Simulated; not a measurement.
Ideal-gas functions of `B[CH]([InH2])I` at 600 K and 1 bar, from a frequency run at PBE0-D4/def2-TZVP.

Molar mass 269.58 g/mol, point group C1 (symmetry number 1), electronic degeneracy 1, moments of inertia 103.1, 676.939, 749.591 u Å². Harmonic wavenumbers (cm⁻¹, unscaled): 61, 150, 171, 221, 373, 443, 475, 518, 523, 587, 830, 950, 1007, 1039, 1126, 1230, 1829, 1846, 2561, 2644, 3140.

Use S(trans) = R[1.5 ln M + 2.5 ln T − 1.1517]; rotational temperatures θ = 24.2544 K / I; S(rot) = R[ln(√π/σ · √(T³/θAθBθC)) + 1.5]; for each mode x = 1.438777 ν̃/T, S = R[x/(eˣ − 1) − ln(1 − e⁻ˣ)] and H = RT x/(eˣ − 1); 1 cm⁻¹ = 0.0119627 kJ/mol; R = 8.31446 J/(mol·K).

Q: By hand: the entropy, in J/(mol·K).

A: Translation 193.2. Rotation: θ = 0.2353, 0.0358, 0.0324 K, giving 131.1. Vibration, mode by mode: 24.30, 16.86, 15.78, 13.69, 9.51, 8.19, 7.67, 7.03, 6.96, 6.13, 3.84, 3.06, 2.75, 2.59, 2.20, 1.80, 0.56, 0.55, 0.13, 0.11, 0.04, in all 133.7. Electronic 0.0. Sum 458.0 J/(mol·K).

Q: By hand: H − E and G − E in kJ/mol, counted from the electronic energy.

A: Zero-point energy ½ × 21724 × 0.0119627 = 129.9; thermal vibration 40.1; translation, rotation and pV give 4 RT = 20.0. H − E = 190.0 kJ/mol, and G − E = 190.0 − 600 × 458.0/1000 = -84.8 kJ/mol.

Vibration gives 29 % of the entropy, 24.3 J/(mol·K) of it from the mode under 150 cm⁻¹: soft modes count most, and the harmonic formula is weakest for them. The sum counts one conformer and one mirror image; others add a mixing term.

Wall-clock times of runs on this molecule (9 atoms): PBE0-D4/def2-TZVP relaxation, 38 s; PBE0-D4/def2-TZVP vibrational analysis, 2.2 min. They ran on 4 threads of AMD EPYC 7B13. The hosts were shared with other jobs. The program was a development build.
